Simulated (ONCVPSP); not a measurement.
# Scattering properties, ONCV potential for Li

* Element: Li (Z = 3)
* Generator: ONCVPSP 4.0.1
* Type: optimised norm-conserving Vanderbilt (ONCV)
* Functional: PBE
* Relativity: scalar-relativistic
* Frozen core: [He]
* Valence charge: 1
* Reference configuration: 2s1
* Partial waves: 2s: rc 3.05 bohr, ncon 3, nbas 7, qcut 1.8 1/bohr, 2 projectors, debl 2.3 Ha; p scattering state at 0.23 Ha: rc 2.85 bohr, ncon 4, nbas 7, qcut 2.6 1/bohr, 2 projectors, debl 2.1 Ha
* Local potential: polynomial inside 2.05 bohr (lpopt 5, dvloc0 3 Ha)
* Core correction: Teter function, fcfact 1.75, rcfact 1.35

In the p channel the program set the typed energies aside and used 0.050, 2.150 Ha.

The phase is arctan(r·R′/R) of the radial function R(r), unwrapped; energies in Ha, scanned from -2 to 5 Ha. A pole is an energy at which the radial function vanishes at the test radius. The pseudo phase is shifted by a multiple of π to meet the all-electron one at the reference energy, and phase errors are pseudo minus all-electron; the curves can meet again beyond the range given. Levels narrower than the energy grid can be missing from the lists of poles. Where the grid stepped over a known ghost or core level, its pole and its step of π were put in at the level’s energy.

Q: For each channel, where are the poles, and over which energies does the pseudopotential scatter like the atom?

A:

```csv
channel,radius (bohr),reference energy (Ha),"poles, all-electron","poles, pseudo",unbroken range about the reference energy with phases within 0.05 rad,phase error 1 Ha above the reference energy (rad)
s,3.09,-0.11,"-1.91, 0.45, 2.66","0.43, 2.63",-1.9 to 0.9,-0.050
p,2.89,0.05,"0.52, 2.54","0.53, 2.55",below 1.1,+0.037
```

Phases in the p channel:

```tsv
E (Ha)	all-electron	pseudo
-1.98	1.354	1.355
-1.80	1.341	1.341
-1.62	1.324	1.325
-1.44	1.304	1.305
-1.26	1.279	1.280
-1.08	1.246	1.246
-0.90	1.200	1.201
-0.72	1.132	1.133
-0.54	1.019	1.021
-0.36	0.797	0.799
-0.18	0.256	0.258
0.00	-0.679	-0.679
0.18	-1.208	-1.207
0.36	-1.441	-1.439
0.54	-1.583	-1.580
0.72	-1.710	-1.704
0.90	-1.881	-1.866
1.08	-2.262	-2.217
1.26	-3.383	-3.292
1.44	-4.168	-4.146
1.62	-4.413	-4.407
1.80	-4.525	-4.523
1.98	-4.592	-4.591
2.16	-4.639	-4.639
2.34	-4.676	-4.676
2.52	-4.709	-4.708
2.70	-4.741	-4.738
2.88	-4.773	-4.767
3.06	-4.812	-4.800
3.24	-4.862	-4.838
3.42	-4.938	-4.887
3.60	-5.084	-4.959
3.78	-5.488	-5.081
3.96	-6.689	-5.342
4.14	-7.365	-6.037
4.32	-7.569	-6.976
4.50	-7.662	-7.371
4.68	-7.715	-7.534
4.86	-7.752	-7.620
```

Run time: the ONCVPSP run behind this took 1.8 s on one thread (processor not recorded).
